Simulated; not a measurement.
Reaction (redistribution): `[AlH2][CH2][InH2]` + `[SiH3]CCBr` → `[AlH2][CH2]CBr` + `[SiH3][CH2][InH2]`

Gas-phase electronic energies from the program, PBE0-D4/def2-TZVP geometries. CCSD(T)/CBS is the MP2 limit (def2-TZVPP, def2-QZVPP) plus CCSD(T) − MP2 in def2-TZVPP, frozen cores. Functionals use def2-TZVPP. B3LYP here is the variant with VWN-RPA as its local correlation; programs differ in this. def2 core potentials past Kr. For Br, In outer-core shells are correlated without core-valence functions, which leaves a few kJ/mol of doubt a bond. Scalar relativity is left out up to krypton. One conformer a species, not always the lowest.

`[AlH2][CH2][InH2]`:

```xyz
9

Al    0.361    0.912    1.438
C    -0.273    0.644   -0.364
In   -0.144   -1.373   -1.116
H    -0.630    0.736    2.668
H     1.893    1.244    1.705
H     0.317    1.245   -1.064
H    -1.333    0.907   -0.436
H    -1.484   -2.439   -0.897
H     1.292   -1.876   -1.933
```

`[SiH3]CCBr`:

Z-matrix (Å, degrees):
```
Si
C 1 1.886
H 1 1.488 2 110.2
H 1 1.486 2 109.7 3 120.2
H 1 1.488 2 110.2 3 -119.7
C 2 1.505 1 112.2 3 59.8
H 2 1.094 1 108.4 3 -178.0
H 2 1.094 1 108.4 3 -62.4
Br 6 1.958 2 112.4 1 180.0
H 6 1.089 2 112.5 1 -61.9
H 6 1.089 2 112.5 1 61.8
```

`[AlH2][CH2]CBr`:

Cartesian coordinates in Å:
```
Al -1.075 -1.089 -0.894
C 0.366 -0.405 0.263
C 0.421 1.088 0.387
Br 1.882 1.715 1.552
H -2.069 -0.084 -1.617
H -1.216 -2.657 -1.086
H 0.247 -0.872 1.249
H 1.313 -0.797 -0.126
H 0.606 1.588 -0.562
H -0.476 1.513 0.835
```

`[SiH3][CH2][InH2]`:

Cartesian coordinates in Å:
```
Si 1.406 -0.496 -0.079
C 0.093 0.750 0.349
In -1.898 0.082 -0.159
H 2.782 -0.039 0.266
H 1.382 -0.796 -1.540
H 1.161 -1.779 0.641
H 0.291 1.681 -0.189
H 0.125 0.954 1.423
H -2.814 -0.793 1.013
H -2.528 0.436 -1.726
```

| level | ΔE (kcal/mol) | difference from CCSD(T)/CBS |
| --- | --- | --- |
| PBE0-D4 | 3.1 | -0.3 |
| B3LYP-D4 | 3.0 | -0.4 |
| ωB97M-V | 3.1 | -0.3 |
| B2PLYP | 3.4 | 0.0 |
| PBE | 3.2 | -0.2 |
| r2SCAN | 3.3 | -0.1 |
| PBE0 | 3.1 | -0.3 |
| B3LYP | 3.1 | -0.3 |
| HF/def2-TZVPP | 2.9 | -0.5 |
| MP2/def2-TZVPP | 3.7 | 0.3 |
| SCS-MP2/def2-TZVPP | 3.5 | 0.1 |
| CCSD/def2-TZVPP | 3.4 | 0.0 |
| CCSD(T)/def2-TZVPP | 3.6 | 0.2 |
| HF/def2-QZVPP | 2.9 | -0.5 |
| SCS-MP2/def2-QZVPP | 3.4 | 0.0 |
| CCSD/CBS(def2) | 3.3 | -0.1 |
| CCSD(T)/CBS | 3.4 | 0 |

Largest T1 diagnostic among the species: 0.013.

CCSD(T)/CBS has its own doubt, a few kJ/mol and more with outer-core shells, so smaller differences from it don't rank the levels.

Wall-clock times of runs on species here (9 to 11 atoms): PBE0-D4/def2-TZVPP single point (4 runs), 1.2 to 4.9 s each on 2 to 4 threads; B97M-V/def2-TZVPP single point (3 runs), 7.5 to 16 s each on 2 to 4 threads; CCSD(T)/def2-QZVPP single point, 10 s on one NVIDIA H100 GPU, with 2 threads; MP2/def2-QZVPP single point (3 runs), 8 to 29 s each on 2 to 4 threads; PBE0-D4/def2-TZVP relaxation (4 runs), 13 to 96 s each on 2 to 4 threads; PBE0-D4/def2-TZVP vibrational analysis (3 runs), 1.8 to 3.3 min each on 2 to 4 threads. They ran on various AMD EPYC and Arm Neoverse processors. The hosts and some GPUs were shared, and the program was a development build.
